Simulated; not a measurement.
A set of 12 reactions (group exchange), with CCSD(T)/CBS values in kJ/mol:

| reaction | ΔE |
| --- | --- |
| `[CH3][AlH][SiH2]C` + `CC` → `C[CH2][AlH][CH3]` + `C[SiH3]` | 12.9 |
| `O[SiH2]C(O)(F)F` + `COCOC` → `COC[SiH2]O` + `COC(O)(F)F` | -28.8 |
| `P[SeH]` + `[NH]1[AlH][SiH2]1` → `[SeH][SiH]1[NH][AlH]1` + PH₃ | -63.8 |
| `OC(O)O[SiH3]` + `[Cl][GaH][Cl]` → `[SiH3][Ga]([Cl])[Cl]` + `OC(O)O` | 55.0 |
| `[GeH3]/[CH]=C\Br` + `C[SiH2]F` → `C[SiH](F)[GeH3]` + `C=CBr` | -16.3 |
| `FC([SiH3])[SiH2][SiH3]` + `CC(C)F` → `F[SiH2]C(F)[SiH3]` + `CC(C)[SiH3]` | -178.0 |
| `C=CC#C[SeH]` + `C=C[SiH3]` → `C=C([SiH3])[SeH]` + `C#CC=C` | -9.5 |
| `C[CH2][AlH][CH3]` + `[SiH3]S` → `[CH3][AlH][SiH2]S` + `CC` | -21.5 |
| `C[SiH](C)[AlH2]` + `ClC=C(Cl)Cl` → `C[SiH]([AlH2])Cl` + `C/C(Cl)=C\Cl` | -157.5 |
| `C[Si](N)(O)Br` + SiH₄ → `C[Si](N)(O)[SiH3]` + HBr | 127.2 |
| `OC(O)[SiH2][SiH3]` + `[SiH3][GeH3]` → `[SiH3][SiH2][GeH3]` + `OC(O)[SiH3]` | -6.1 |
| `B[SiH2][SiH2]CF` + `CC=S` → `BC(C)=S` + `FC[SiH2][SiH3]` | -41.8 |

Gas-phase electronic energies from the program, PBE0-D4/def2-TZVP geometries. CCSD(T)/CBS is the MP2 limit (def2-TZVPP, def2-QZVPP) plus CCSD(T) − MP2 in def2-TZVPP, frozen cores. This one scheme is used for every species. Double bonds are as drawn, so ΔE can hold a change between cis and trans. Functionals use def2-TZVPP. B3LYP here is the variant with VWN-RPA as its local correlation; programs differ in this. For Br, Ga, Ge, Se outer-core shells are correlated without core-valence functions, which leaves a few kJ/mol of doubt a bond. Scalar relativity is left out up to krypton. Each species was taken in one conformer, which may not be the lowest. Close contacts that the SMILES don't draw, and that count in the energies: F···B 1.84 Å in `B[SiH2][SiH2]CF`; S···B 2.13 Å in `BC(C)=S`.

Question: Give the mean, mean absolute and largest difference (level minus CCSD(T)/CBS, kJ/mol) for: PBE-D4, r2SCAN-D4, PBE0-D4, B3LYP-D4, ωB97X-V, ωB97M-V, B2PLYP, r2SCAN, PBE0, B3LYP, MP2/def2-TZVPP, SCS-MP2/def2-TZVPP, MP2/def2-QZVPP, MP2/CBS(def2). (Best estimate.)

Answer: The calculation gave: 
| level | mean | mean absolute | largest |
| --- | --- | --- | --- |
| PBE-D4 | 0.0 | 12.0 | 29.9 |
| r2SCAN-D4 | 0.1 | 5.0 | 14.1 |
| PBE0-D4 | -0.7 | 8.5 | 22.0 |
| B3LYP-D4 | 0.9 | 4.3 | 11.3 |
| ωB97X-V | 1.8 | 2.9 | 12.9 |
| ωB97M-V | 1.1 | 3.4 | 7.1 |
| B2PLYP | 1.1 | 3.0 | 8.6 |
| r2SCAN | 0.2 | 5.1 | 14.0 |
| PBE0 | -0.4 | 9.1 | 22.0 |
| B3LYP | 1.4 | 6.0 | 12.5 |
| MP2/def2-TZVPP | -0.1 | 5.8 | -14.4 |
| SCS-MP2/def2-TZVPP | 1.5 | 4.9 | -10.5 |
| MP2/def2-QZVPP | -0.5 | 5.8 | -17.3 |
| MP2/CBS(def2) | -0.8 | 5.8 | -17.7 |

The largest T1 diagnostic in the set is 0.019, for `BC(C)=S` (customary mark 0.02).

CCSD(T)/CBS is a level of theory with its own doubt, and the functionals carry their triple-zeta basis error, so these figures describe this set and don't rank the functionals.

Wall-clock times of runs on species here (2 to 14 atoms): PBE-D4/def2-TZVPP single point (46 runs), 0.55 to 5 s each on 2 to 4 threads, plus one NVIDIA H100 GPU for 2 of the runs; wB97X-V/def2-TZVPP single point (46 runs), 1.1 to 16 s each on 2 to 4 threads, plus one NVIDIA H100 GPU for 2 of the runs; CCSD(T)/def2-QZVPP single point (5 runs), 6.5 s to 4.8 min each on 2 threads, plus one NVIDIA H100 GPU for one of the runs; CCSD(T)/def2-TZVPP single point (46 runs), 0.89 s to 7.4 min each on 2 to 4 threads, plus one NVIDIA H100 GPU for 5 of the runs. They ran on various AMD EPYC, Arm Neoverse and Intel Xeon processors (where recorded). Some hosts and some GPUs were shared with other jobs. The program was a development build.
